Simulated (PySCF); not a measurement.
Bonds: Ga1-C2, Ga1-O3, Ga1-O9, O3-Ga4, Ga4-C5, Ga4-O6, O6-Ga7, Ga7-C8, Ga7-O9. C2 carries H10, H11, H12; C5 carries H13, H14, H15; C8 carries H16, H17, H18.

Geometry: PBE0-D3(BJ)/def2-SVP; GIAO shifts from PySCF, gas phase, non-relativistic, averaged over equivalent atoms.

At PBE/pcSseg-1 (pcSseg-2 on Ga) (336 basis functions):
```tsv
atoms	δ (ppm)
Ga1/Ga4/Ga7	422.2
C2/C5/C8	-9.3
O3/O6/O9	213.1
H10/H11/H12/H13/H14/H15/H16/H17/H18	0.20
```

δ = σ(ref) − σ, references computed at the same level: 71Ga (σref 1747.17) vs [Ga(H2O)6]3+; TMS for 13C (σref 180.03) and 1H (σref 31.20); 17O (σref 334.63) vs H2O.

Predict the values at PBE0/pcSseg-1 (pcSseg-2 on Ga) on the same geometry.

Results:


```json
{"atoms": "Ga1/Ga4/Ga7", "δ at PBE0/pcSseg-1 (pcSseg-2 on Ga)": "424.7", "change": "+2.5"}
{"atoms": "C2/C5/C8", "δ at PBE0/pcSseg-1 (pcSseg-2 on Ga)": "-10.9", "change": "-1.6"}
{"atoms": "O3/O6/O9", "δ at PBE0/pcSseg-1 (pcSseg-2 on Ga)": "172.8", "change": "-40.3"}
{"atoms": "H10/H11/H12/H13/H14/H15/H16/H17/H18", "δ at PBE0/pcSseg-1 (pcSseg-2 on Ga)": "0.15", "change": "-0.05"}
```

Scale: 71Ga (1817.03 ppm) vs [Ga(H2O)6]3+; 13C (184.41 ppm) and 1H (31.27 ppm) vs TMS; 17O (334.56 ppm) vs H2O (reference shieldings calculated alike).

The largest change is at O3/O6/O9 (oxygen bonded to 2 Ga). Cost: 336 basis functions.

Relativistic effects, spin–orbit coupling among them, are left out; they matter for Ga and for the light atoms bonded to it. Experimental scales use liquid or dissolved standards, which lie at an offset from isolated H2O (liquid H2O: subtract about 36 ppm).

Wall time of the runs with 18 atoms in the input: PBE/pcSseg-1 Ga:pcSseg-2 NMR shielding, 57 s; PBE0/pcSseg-1 Ga:pcSseg-2 NMR shielding, 67 s. They ran on 2 threads of Intel Xeon 6975P-C. This isn't a like-for-like benchmark. The hosts were shared with other jobs, which can slow a run.
